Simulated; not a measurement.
Reactions of CH$_{6}$OSiZn, SMILES `[SiH3]O[CH2][ZnH]`.

Isolated molecules relaxed with PBE0-D4/def2-TZVP; ΔE leaves out vibrations. CBS: MP2 limit from def2 TZ/QZ plus the TZ coupled-cluster correction, frozen cores. This one scheme is used for every species. DFT in def2-TZVPP. B3LYP here is the variant with VWN-RPA as its local correlation; programs differ in this. Elements past krypton have def2 core potentials. For Br, Ge, Te outer-core shells are correlated without core-valence functions, which leaves a few kJ/mol of doubt a bond. Scalar relativity is left out up to krypton. Each species was taken in one conformer, which may not be the lowest.

```json
{"reaction": "`[SiH3]O[CH2][ZnH]` + `[SiH3]OCS` → `[SiH3]OCS[SiH3]` + `O[CH2][ZnH]`", "B3LYP-D4 (kJ/mol)": "40", "B2PLYP (kJ/mol)": "46", "MP2/CBS(def2) (kJ/mol)": "39", "PBE-D4 (kJ/mol)": "24", "CCSD(T)/CBS(def2) (kJ/mol)": "40"}
{"reaction": "`[SiH3]O[CH2][ZnH]` + `[OH][GeH3]` → `[ZnH][O][GeH3]` + `CO[SiH3]`", "B3LYP-D4 (kJ/mol)": "-97", "B2PLYP (kJ/mol)": "-103", "MP2/CBS(def2) (kJ/mol)": "-103", "PBE-D4 (kJ/mol)": "-87", "CCSD(T)/CBS(def2) (kJ/mol)": "-101"}
{"reaction": "`[SiH3]O[CH2][ZnH]` + `C=CCF` → `C=C([SiH3])CF` + `O[CH2][ZnH]`", "B3LYP-D4 (kJ/mol)": "98", "B2PLYP (kJ/mol)": "101", "MP2/CBS(def2) (kJ/mol)": "98", "PBE-D4 (kJ/mol)": "81", "CCSD(T)/CBS(def2) (kJ/mol)": "97"}
{"reaction": "`[SiH3]O[CH2][ZnH]` + `N[SiH2]O[SiH3]` → `[SiH3]N[SiH2]O[SiH3]` + `O[CH2][ZnH]`", "B3LYP-D4 (kJ/mol)": "40", "B2PLYP (kJ/mol)": "46", "MP2/CBS(def2) (kJ/mol)": "42", "PBE-D4 (kJ/mol)": "33", "CCSD(T)/CBS(def2) (kJ/mol)": "40"}
{"reaction": "`[SiH3]O[CH2][ZnH]` + H₂S → `[SiH3]OCS` + `[ZnH2]`", "B3LYP-D4 (kJ/mol)": "11", "B2PLYP (kJ/mol)": "14", "MP2/CBS(def2) (kJ/mol)": "19", "PBE-D4 (kJ/mol)": "11", "CCSD(T)/CBS(def2) (kJ/mol)": "17"}
{"reaction": "`[SiH3]O[CH2][ZnH]` + HBr → `[ZnH][Br]` + `CO[SiH3]`", "B3LYP-D4 (kJ/mol)": "-191", "B2PLYP (kJ/mol)": "-195", "MP2/CBS(def2) (kJ/mol)": "-197", "PBE-D4 (kJ/mol)": "-181", "CCSD(T)/CBS(def2) (kJ/mol)": "-196"}
{"reaction": "`[SiH3]O[CH2][ZnH]` + H–F → `F[CH2][ZnH]` + `O[SiH3]`", "B3LYP-D4 (kJ/mol)": "-2", "B2PLYP (kJ/mol)": "-3", "MP2/CBS(def2) (kJ/mol)": "12", "PBE-D4 (kJ/mol)": "-1", "CCSD(T)/CBS(def2) (kJ/mol)": "6"}
{"reaction": "`[SiH3]O[CH2][ZnH]` + `C=C(N)Br` → `C=C(Br)N[SiH3]` + `O[CH2][ZnH]`", "B3LYP-D4 (kJ/mol)": "46", "B2PLYP (kJ/mol)": "49", "MP2/CBS(def2) (kJ/mol)": "45", "PBE-D4 (kJ/mol)": "39", "CCSD(T)/CBS(def2) (kJ/mol)": "45"}
{"reaction": "`[SiH3]O[CH2][ZnH]` + `[SiH3]N[SiH2]Cl` → `[SiH3][SiH2]N[SiH2]Cl` + `O[CH2][ZnH]`", "B3LYP-D4 (kJ/mol)": "96", "B2PLYP (kJ/mol)": "106", "MP2/CBS(def2) (kJ/mol)": "107", "PBE-D4 (kJ/mol)": "69", "CCSD(T)/CBS(def2) (kJ/mol)": "98"}
{"reaction": "`[SiH3]O[CH2][ZnH]` + H₂Te → `[SiH3]OC[TeH]` + `[ZnH2]`", "B3LYP-D4 (kJ/mol)": "-2", "B2PLYP (kJ/mol)": "5", "MP2/CBS(def2) (kJ/mol)": "-2", "PBE-D4 (kJ/mol)": "-3", "CCSD(T)/CBS(def2) (kJ/mol)": "1"}
```

Largest T1 diagnostic: 0.016, for `[ZnH2]`.

Wall times of runs on species here (2 to 14 atoms): PBE-D4/def2-TZVPP single point (24 runs), 0.2 to 6 s each on 2 to 4 threads, plus one NVIDIA H100 GPU for one of the runs; PBE0-D4/def2-TZVPP single point (24 runs), 0.15 to 8 s each on 2 to 4 threads, plus one NVIDIA H100 GPU for one of the runs; B3LYP-D4/def2-TZVPP single point (24 runs), 0.25 to 12 s each on 2 to 4 threads, plus one NVIDIA H100 GPU for one of the runs; PBE0-D4/def2-TZVP relaxation (24 runs), 0.6 s to 4 min each on 2 to 4 threads, plus one NVIDIA H100 GPU for one of the runs; CCSD(T)/def2-TZVPP single point (18 runs), 0.25 s to 8.8 min each on 2 to 4 threads, plus one NVIDIA H100 GPU for 2 of the runs; PBE0-D4/def2-TZVP vibrational analysis (19 runs), 1.2 s to 6.3 min each on 2 to 4 threads. They ran on various AMD EPYC, Arm Neoverse and Intel Xeon processors (where recorded). Some hosts and some GPUs were shared, so the times are rough. The program was a development build.
